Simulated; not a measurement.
Reactions of C2H8AlGaO, SMILES `CO[CH2][AlH][GaH2]`.

Gas-phase electronic energies from the program, PBE0-D4/def2-TZVP geometries. CBS: MP2 limit from def2 TZ/QZ plus the TZ coupled-cluster correction, frozen cores. This one scheme is used for every species. DFT in def2-TZVPP. def2 core potentials past Kr. For Ga, In outer-core shells are correlated without core-valence functions, which leaves a few kJ/mol of doubt a bond. Scalar relativity is left out up to krypton. One conformer a species, not always the lowest. Close contacts that the SMILES don't draw, and that count in the energies: Ga···O 2.22 Å in `CO[CH2][AlH][GaH2]`.

```
                                                                                           reaction  CCSD(T)/CBS(def2) (kJ/mol)
                `CO[CH2][AlH][GaH2]` + `C=[C](F)[InH2]` → `C=[C]([GaH2])[InH2]` + `CO[CH2][AlH][F]`                        -220
                    `CO[CH2][AlH][GaH2]` + `C=[CH][InH2]` → `C=[C]([GaH2])[InH2]` + `CO[CH2][AlH2]`                          44
                                  `CO[CH2][AlH][GaH2]` + `BB` → `[BH2][GaH2]` + `[BH2][AlH][CH2]OC`                          94
                           `CO[CH2][AlH][GaH2]` + `CNC(O)F` → `CO[CH2][AlH2]` + `CN[C](O)(F)[GaH2]`                          85
                                 `CO[CH2][AlH][GaH2]` + `O=CF` → `CO[CH2][AlH][F]` + `O=[CH][GaH2]`                        -111
             `CO[CH2][AlH][GaH2]` + `F[SiH2]N[SiH3]` → `F[SiH2][N]([SiH3])[GaH2]` + `CO[CH2][AlH2]`                         -19
                             `CO[CH2][AlH][GaH2]` + `[SiH3]S` → `[SH][GaH2]` + `CO[CH2][AlH][SiH3]`                           ?
`CO[CH2][AlH][GaH2]` + `F[SiH2]N([SiH3])[SiH3]` → `CO[CH2][AlH][SiH3]` + `F[SiH2][N]([SiH3])[GaH2]`                           ?
                                    `CO[CH2][AlH][GaH2]` + `CCN` → `CC[NH][GaH2]` + `CO[CH2][AlH2]`                         -13
                         `CO[CH2][AlH][GaH2]` + acetaldehyde → `O=[CH][GaH2]` + `CO[CH2][AlH][CH3]`                           ?
```

**Question.** Fill in the missing values. (An estimate is asked.)

**Answer.** Computed: `CO[CH2][AlH][GaH2]` + `[SiH3]S` → `[SH][GaH2]` + `CO[CH2][AlH][SiH3]`: -5.2 kJ/mol; `CO[CH2][AlH][GaH2]` + `F[SiH2]N([SiH3])[SiH3]` → `CO[CH2][AlH][SiH3]` + `F[SiH2][N]([SiH3])[GaH2]`: +31.9 kJ/mol; `CO[CH2][AlH][GaH2]` + acetaldehyde → `O=[CH][GaH2]` + `CO[CH2][AlH][CH3]`: +67.8 kJ/mol.

Largest T1 diagnostic: 0.017, for `O=[CH][GaH2]`.

Wall times of runs on species here (4 to 14 atoms): PBE0-D4/def2-TZVPP single point (23 runs), 0.4 to 13 s each on 2 to 4 threads, plus one NVIDIA H100 GPU for 3 of the runs; CCSD(T)/def2-TZVPP single point (23 runs), 1.4 s to 18 min each on 2 to 4 threads, plus one NVIDIA H100 GPU for 4 of the runs; PBE0-D4/def2-TZVP relaxation (23 runs), 2.6 s to 2.9 min each on 2 to 4 threads, plus one NVIDIA H100 GPU for 4 of the runs; PBE0-D4/def2-TZVP vibrational analysis (19 runs), 5.5 s to 6.4 min each on 2 to 4 threads, plus one NVIDIA H100 GPU for 3 of the runs. They ran on various AMD EPYC, Arm Neoverse and Intel Xeon processors (where recorded). Some hosts and some GPUs were shared with other jobs. The program was a development build.
